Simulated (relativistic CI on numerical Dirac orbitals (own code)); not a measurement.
**One change at a time: Cm⁷⁶⁺**

Base calculation: Dirac-Coulomb-Breit CI, separate exchange-only KLI orbitals for each configuration, a model potential for QED, unscaled Slater integrals.

Configurations in the expansion (outside the closed core [Ne]): 3s²3p⁶3d², 3s²3p⁵3d³, 3s3p⁶3d³, 3s²3p⁶3d4s, 3s²3p⁶3d4p, 3s²3p⁶3d4d, 3s²3p⁵3d²4s, 3s²3p⁶3d4f, 3s²3p⁵3d²4p, 3s²3p⁶4s², 3s²3p⁵3d²4d, 3s3p⁶3d²4s, 3s²3p⁶4s4p, 3s²3p⁶3d5s, 3s3p⁶3d²4p, 3s²3p⁶3d5p, 3s²3p⁶4p4d, 3s²3p⁶3d5d, 3s²3p⁶3d5f, 3s²3p⁶3d5g, 3s3p⁶3d4s4p, 3p⁶3d⁴, 3p⁵3d⁵, 3p⁵3d⁴4s, 3p⁶3d³4s, 3p⁵3d³4s², 3s²3p⁶4s4d, 3s²3p⁵4s²4d, 3s²3p⁶4p², 3s²3p⁵4s4p², 3s3p⁶3d4s², 3s3p⁶4s²4p, 3s3p⁶4s²4d. Double excitations out of closed p, d and f shells are left out; levels of such configurations are missing from the list, as are those of other unlisted configurations, and high levels can miss mixing partners. These lack a partner that the ground configuration has and come out too high: 3s²3p⁵3d²4p, 3s²3p⁵3d²4d.

The lowest level and the first level of each name with at least 55 % of one term (blank where a level has no safe partner in the second run):

```
         Level  Base (eV)  Shift (eV)
 3s²3p⁶3d² ³F2      0.000       0.000
 3s²3p⁶3d² ³P0     35.568      +0.312
 3s²3p⁶3d² ³F3    249.799      -0.160
 3s²3p⁶3d² ¹G4    269.029      -0.079
 3s²3p⁶3d² ³P1    272.800      +0.284
 3s²3p⁶3d² ³F4    510.600      -0.179
 3s²3p⁶3d² ¹S0    558.499      +0.106
3s²3p⁵3d³ ³I°7    894.879
```

At this charge energies of transitions that change n are usually good to better than 1 %, and those within a shell (Δn = 0) to a few per cent.

(1) One thing was changed in a second run, which moved the levels as shown. Which?
A. only the first configuration
B. Breit term removed
C. QED terms removed
D. P86 correlation estimate
E. non-relativistic limit

Results:

(1) A. Only the first configuration. With fewer configurations the levels that remain lose their mixing partners.

LS names give the leading component of a level, which can be under half, so a name can repeat, a term be missing and a line seem to break the LS rules.

Cost: of two timed runs behind this, the shorter took 0.05 s of wall time and the longer 3.4 s, on one thread of Intel Xeon Platinum 8375C (Ice Lake). The hosts were shared with other jobs.
